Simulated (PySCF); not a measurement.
A calculated (UHF, PySCF 2.14, cc-pVDZ-X2C, the spin-free X2C one-electron Hamiltonian (Gaussian nucleus)) atom or ion has these occupied shells.

| shell | electrons | orbital energy (eV) | rms radius, mean of both spins (bohr) |
| --- | --- | --- | --- |
| 1s α | 1 | -116251.5 | 0.0153 |
| 1s β | 1 | -116251.5 | 0.0153 |
| 2s α | 1 | -21917.1 | 0.0618 |
| 2s β | 1 | -21917.1 | 0.0618 |
| 2p α | 3 | -18373.0 | 0.0584 |
| 2p β | 3 | -18373.0 | 0.0584 |
| 3s α | 1 | -5625.3 | 0.158 |
| 3s β | 1 | -5624.7 | 0.158 |
| 3p α | 3 | -4624.1 | 0.163 |
| 3p β | 3 | -4623.4 | 0.163 |
| 3d α | 5 | -3683.1 | 0.150 |
| 3d β | 5 | -3682.4 | 0.150 |
| 4s α | 1 | -1485.1 | 0.340 |
| 4s β | 1 | -1484.7 | 0.340 |
| 4p α | 3 | -1151.2 | 0.365 |
| 4p β | 3 | -1150.8 | 0.365 |
| 4d α | 5 | -790.92 | 0.383 |
| 4d β | 5 | -790.51 | 0.383 |
| 4f α | 7 | -416.07 | 0.383 |
| 4f β | 7 | -415.08 | 0.383 |
| 5s α | 1 | -351.21 | 0.711 |
| 5s β | 1 | -348.95 | 0.711 |
| 5p α | 3 | -245.40 | 0.796 |
| 5p β | 3 | -242.16 | 0.796 |
| 5d α | 5 | -124.26 | 0.948 |
| 5d β | 5 | -118.87 | 0.948 |
| 6s α | 1 | -68.822 | 1.61 |
| 6s β | 1 | -65.298 | 1.61 |
| 6p α | 3 | -40.672 | 1.95 |
| 6p β | 3 | -37.844 | 1.95 |
| 5f α | 4 | -19.553 | 1.65 |

Task: Name the element and its charge.

Result: U²⁺ (uranium, charge +2), in [Rn] 5f4, one real determinant.
